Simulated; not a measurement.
Reactions of C3H6ClF (`CC(F)CCl`).

Gas-phase electronic energies from the program, PBE0-D4/def2-TZVP geometries. CCSD(T)/CBS adds triple-zeta CCSD(T) − MP2 to the extrapolated MP2 energy (def2 sets, frozen cores). This one scheme is used for every species. Functionals use def2-TZVPP. One conformer a species, not always the lowest.

```csv
reaction,HF/CBS(def2) (eV),PBE0-D4 (eV),CCSD(T)/CBS(def2) (eV)
`CC(F)CCl` + `CCCO` → `CC(C)CO` + `FCCCl`,0.17,0.15,0.14
`CC(F)CCl` + `C#CO` → `C#COC(C)F` + `CCl`,0.09,0.20,0.24
`CC(F)CCl` + `[AlH3]` → `C[CH](F)[AlH2]` + `CCl`,0.16,0.09,0.12
`CC(F)CCl` + CH₄ → `CCC(C)F` + HCl,-0.16,-0.16,-0.17
`CC(F)CCl` + `[NH2][AlH][OH]` → `C[O][AlH][NH2]` + `FCCCl`,0.65,0.81,0.86
`CC(F)CCl` + SiH₄ → `FC([SiH3])CCl` + CH₄,0.08,-0.05,-0.02
`CC(F)CCl` + `O[SiH2][SiH3]` → `O[SiH]([SiH3])CCl` + `CCF`,-0.21,-0.27,-0.25
```

Largest T1 diagnostic: 0.013, for `C#CO`.

Wall-clock times of runs on species here: PBE0-D4/def2-TZVP vibrational analysis (12 runs), 1.5 s to 3.2 min each. They ran on 2 to 4 threads of various AMD EPYC and Arm Neoverse processors (where recorded). Some shared hosts; development build.
